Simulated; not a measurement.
`CCSP` + `[PH2][GaH2]` → `P[PH][GaH2]` + `CCS`  (ligand exchange at a P–S bond)

Gas-phase electronic energies from the program, PBE0-D4/def2-TZVP geometries. CBS: MP2 limit from def2 TZ/QZ plus the TZ coupled-cluster correction, frozen cores. Functionals use def2-TZVPP. For Ga outer-core shells are correlated without core-valence functions, which leaves a few kJ/mol of doubt a bond. Scalar relativity is left out up to krypton. One conformer a species, not always the lowest.

| species | revPBE energy (Eh) |
| --- | --- |
| `CCSP` | -819.86692 |
| `[PH2][GaH2]` | -2268.40503 |
| `P[PH][GaH2]` | -2610.30869 |
| `CCS` | -477.96039 |

Question: Work out ΔE.

Answer: ΔE = (-2610.30869) + (-477.96039) − (-819.86692) − (-2268.40503) = 0.00287 Eh = +7.5 kJ/mol. CCSD(T)/CBS gives +3.1 kJ/mol.

Largest T1 diagnostic among the species: 0.014.

The D4 term adds −4.5 kJ/mol with B3LYP and −2.2 kJ/mol with PBE0; it sums over pairs of atoms, weighted by their polarisabilities, and B3LYP, whose exchange is more repulsive, gets the larger term. Leaving LDA and LC-ωPBE aside and taking each functional with its dispersion term where it has one, the values, not all of them listed here, spread over 13.0 kJ/mol, from PBE-D4 to CAM-B3LYP-D4. LDA lies −10.2 kJ/mol from PBE without D4.

B3LYP here is the variant with VWN-RPA as its local correlation; programs differ in this.

Wall-clock times of runs on species here (6 to 11 atoms): PBE-D4/def2-TZVPP single point (4 runs), 1.7 to 2.8 s each; PBE0-D4/def2-TZVPP single point (4 runs), 1.6 to 3.4 s each; PBE0-D4/def2-TZVP relaxation (4 runs), 11 to 72 s each; PBE0-D4/def2-TZVP vibrational analysis (4 runs), 50 s to 2.2 min each. They ran on 2 to 4 threads of various Arm Neoverse and Intel Xeon processors. The hosts were shared, and the program was a development build.
